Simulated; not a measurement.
Basis sets compared for Si(vinyl)(OAc)3 (C₈H₁₂O₆Si). Charge 0, multiplicity 1. Geometry PBE-D4/def2-SVP. The program on 4 threads of Arm Neoverse V2 on a shared host; times are rough, and most runs start from earlier orbitals.

```xyz
27

Si   -0.0771   -0.5644    0.0928
C     0.2976   -2.1295    0.9945
C     0.0552   -2.2815    2.3120
H     0.7443   -2.9527    0.4111
H    -0.3866   -1.4707    2.9145
H     0.2925   -3.2208    2.8405
O    -1.1394   -0.7576   -1.2358
C    -0.7872   -1.6186   -2.2312
C    -1.7903   -1.6260   -3.3539
O     0.2305   -2.2854   -2.1812
H    -1.4904   -2.3567   -4.1243
H    -1.8587   -0.6115   -3.7954
H    -2.7964   -1.8710   -2.9594
O     1.2739    0.2136   -0.5965
C     2.1286    0.9133    0.2037
C     3.1561    1.6634   -0.5987
O     2.0208    0.9214    1.4160
H     3.9088    2.1115    0.0722
H     2.6381    2.4618   -1.1685
H     3.6350    0.9936   -1.3389
O    -0.9529    0.4159    1.1665
C    -1.0752    1.7744    1.0495
C    -1.7235    2.3702    2.2714
O    -0.6848    2.3893    0.0794
H    -1.9291    3.4417    2.1061
H    -1.0347    2.2502    3.1324
H    -2.6550    1.8261    2.5213
```

Binding counts from free atoms (Si triplet, C triplet, H doublet, O triplet) in the same basis, without a counterpoise term.

| level | functions | energy (Eh) | HOMO (eV) | LUMO (eV) | binding per atom (eV) | wall time |
| --- | --- | --- | --- | --- | --- | --- |
| PBE-D4/def2-SVP | 274 | -1051.4439 | -6.20 | -1.82 | 4.88 | 5.5 s |
| PBE0-D4/def2-SVP | 274 | -1051.4892 | -7.95 | -0.83 | 4.74 | 11 s |

Question: Estimate the rows for PBE-D4/def2-TZVP (with forces), PBE0-D4/def2-TZVP.

Answer: 
```csv
level,functions,energy (Eh),HOMO (eV),LUMO (eV),binding per atom (eV),wall time
PBE-D4/def2-TZVP (with forces),543,-1052.4274,-6.38,-1.99,4.82,13 s
PBE0-D4/def2-TZVP,543,-1052.4658,-8.01,-0.97,4.69,30 s
```
